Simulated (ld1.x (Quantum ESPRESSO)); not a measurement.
Building the PAW potential for carbon (PBE, scalar-relativistic).

ld1.x (Quantum ESPRESSO) 7.5 was run on this input:

```
&input
   title='C', zed=6., rel=1, dft='PBE', iswitch=3,
   config='[He] 2s2 2p0',
   nld=2, rlderiv=2.25, eminld=-5.0, emaxld=5.0, deld=0.02
 /
 &inputp
   pseudotype=3, lpaw=.true., tm=.true., lloc=-1, rcloc=1.65,
   nlcc=.true., new_core_ps=.true.,
   which_augfun='GAUSS', rmatch_augfun=0.55,
   file_pseudopw='C.UPF', file_wfcaegen='ae.wfc', file_wfcncgen='nc.wfc', file_beta='beta', file_chi='chi', file_wfcusgen='us.wfc'
 /
4
2S  1  0   2.00   0.00  0.75  1.00  0.0
2S  1  0   0.00  -1.65  0.75  1.00  0.0
2P  2  1   0.00   0.00  1.80  2.05  0.0
2P  2  1   0.00   0.25  1.80  2.05  0.0
 &test
   configts(1)='2s2 2p0'
 /
```

Command:

```bash
ld1.x < C.in > C.out
```

Resulting log (shortened: banner, matrices, multipoles, cross overlaps and the repeated all-electron block are left out):

```
[... start of the log left out ...]

     normalization and overlap integrals

     s(1S/1S) =  1.000000  <r> =   0.2701  <r2> =    0.0988  r(max) =   0.1730
     s(2S/2S) =  1.000000  <r> =   1.3614  <r2> =    2.1844  r(max) =   1.1283
     s(2P/2P) =  1.000000  <r> =   1.3202  <r2> =    2.1393  r(max) =   1.0210

     ------------------------ End of All-electron run ------------------------

     --------------------- Generating PAW atomic setup --------------------

      Generating local potential from pseudized AE potential:
      Matching radius rcloc =   1.6500

      Local pseudo, rcloc= 1.662 Estimated cut-off energy=     8.27 Ry

      Computing core charge for nlcc:

       r > 0.58 : true rho core
      Core charge pseudized with two Bessel functions
      Integrated core pseudo-charge :   0.96
      Wfc-us  2S rcutus= 1.008  Estimated cut-off energy=    42.41 Ry
      Wfc-us  2S rcutus= 1.008  Estimated cut-off energy=    44.41 Ry
      Wfc-us  2P rcutus= 2.030  Estimated cut-off energy=    19.81 Ry
      Wfc-us  2P rcutus= 2.030  Estimated cut-off energy=    39.76 Ry

     Required augmentation: GAUSS   radius:    0.550000
     Message from routine us2paw:
     GAUSS augmentation functions are ususally harder than BESSEL; use BESSEL instead unless you have discontinuity in local potential

 %%%%%%%%%%%%%%%%%%%%%%%%%%%%%%%%%%%%%%%%%%%%%%%%%%%%%%%%%%%%%%%%%%%%%%%%%%%%%%
     Error in routine new_paw_hamiltonian (1):
     negative rho
 %%%%%%%%%%%%%%%%%%%%%%%%%%%%%%%%%%%%%%%%%%%%%%%%%%%%%%%%%%%%%%%%%%%%%%%%%%%%%%

     stopping ...
```

The run stopped because the spherical valence density built from the smooth waves and the augmentation charge turned negative at some radius.

The run took about 0.08 s on one core of a shared server CPU.
